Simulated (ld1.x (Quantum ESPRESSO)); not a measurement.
## Plane-wave convergence, TM semilocal potential for Ag (Z = 47)

```
Element                 : silver
Generator               : ld1.x (Quantum ESPRESSO) 7.5
Type                    : norm-conserving Troullier–Martins (semilocal form)
Functional              : LDA (PZ)
Relativity              : scalar-relativistic
Frozen core             : [Ar] 3d10
Valence charge          : 19
Reference configuration : 4s2 4p6 4d10 5s1 5p0
Partial waves           : 4p (bound): rc 1.40 bohr; 4d (bound): rc 1.95 bohr; 4s (bound): rc 1.40 bohr
Local potential         : the s channel
Core correction         : none
```

Occupied shells without a wave of their own: 5s. They enter only through the test configuration that unscreens the potential.

The pseudo-atom Hamiltonian at the reference potential is diagonalised in spherical Bessel functions j_l(qr) that vanish at 20 bohr, with q² up to the cutoff. All-electron valence levels (Ry): 4p -4.3120, 5p -0.0622, 4d -0.5631, 4s -6.9881, 5s -0.3469.

**Question.** How do the lowest levels (Ry) of each channel move with the cutoff, and are there ghosts?

**Answer.**

```tsv
cutoff (Ry)	p #1	p #2	d #1	s #1	s #2	s #3	Σ f·Δε (mRy)
8	-2.4068	-0.0130	0.0604	-6.5867	-0.3170	0.0153	18575.0
18	-4.0277	-0.0513	-0.0983	-6.7926	-0.4109	0.0073	6756.5
35	-4.3027	-0.0650	-0.5079	-6.9473	-0.4152	0.0070	697.3
60	-4.3092	-0.0652	-0.5630	-6.9792	-0.4218	0.0065	37.0
100	-4.3118	-0.0653	-0.5631	-6.9877	-0.4222	0.0065	2.4
160	-4.3120	-0.0653	-0.5631	-6.9881	-0.4224	0.0064	0.1
400	-4.3120	-0.0653	-0.5631	-6.9881	-0.4224	0.0064	0.0
```

Result: no extra level below or beside the all-electron valence levels (p, d, s tested); the semilocal form is local in each channel, so this says nothing of the separable form that plane-wave codes build from it; 10 mRy is reached at 80 Ry and 1 mRy at 120 Ry.

The potential misses its own reference levels by up to 1.0 eV, so it is not fit for use. Its largest configuration-test error is -2857 meV.

Cost: the run behind this took 1.9 s of wall time on one thread (processor not recorded).
